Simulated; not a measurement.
Computed with an electronic-structure code on PBE0-D4/def2-TZVP structures; ΔE is electronic, products minus reactants. CCSD(T)/CBS adds triple-zeta CCSD(T) − MP2 to the extrapolated MP2 energy (def2 sets, frozen cores). This one scheme is used for every species. DFT in def2-TZVPP. For Se outer-core shells are correlated without core-valence functions, which leaves a few kJ/mol of doubt a bond. Scalar relativity is left out up to krypton. Each species was taken in one conformer, which may not be the lowest.

Consider the substitution at a C–C bond: `BCC#CF` + H₂Se → `FC#C[SeH]` + `BC`.

| level | ΔE (kJ/mol) | difference from CCSD(T)/CBS |
| --- | --- | --- |
| PBE-D4 | 13.8 | -4.9 |
| revPBE-D4 | 12.3 | -6.4 |
| B97M-V | 13.4 | -5.3 |
| r2SCANh-D4 | 16.6 | -2.1 |
| B2PLYP | 14.6 | -4.1 |
| PBE-QIDH | 17.0 | -1.7 |
| revPBE | 11.1 | -7.6 |
| r2SCAN | 15.0 | -3.7 |
| PBE0 | 17.5 | -1.2 |
| MP2/def2-SVP | 23.1 | 4.4 |
| CCSD/def2-SVP | 28.0 | 9.3 |
| SCS-MP2/def2-TZVPP | 12.0 | -6.7 |
| CCSD/def2-TZVPP | 17.5 | -1.2 |
| SCS-MP2/def2-QZVPP | 14.0 | -4.7 |
| HF/CBS(def2) | 24.9 | 6.2 |
| CCSD/CBS(def2) | 21.0 | 2.3 |
| CCSD(T)/CBS | 18.7 | 0 |

Largest T1 diagnostic among the species: 0.012.

In def2-TZVPP, CCSD(T) changes the Hartree–Fock value by −9.5 kJ/mol (the triples alone add −2.3 kJ/mol) and MP2 changes it by −13.3 kJ/mol. At CCSD(T), def2-SVP lies +7.4 kJ/mol from the extrapolated value and def2-TZVPP −3.5 kJ/mol.

CCSD(T)/CBS has its own doubt, a few kJ/mol and more with outer-core shells, so smaller differences from it don't rank the levels.

Wall times of runs on species here (3 to 9 atoms): revPBE-D4/def2-TZVPP single point (4 runs), 0.45 to 2 s each; CCSD(T)/def2-SVP single point (4 runs), 0.51 to 4 s each; MP2/def2-QZVPP single point (2 runs), 12 to 20 s each; PBE0-D4/def2-TZVP vibrational analysis (4 runs), 4.5 s to 1.9 min each. They ran on 2 threads of various AMD EPYC and Arm Neoverse processors (where recorded). Some hosts were shared, and the program was a development build.
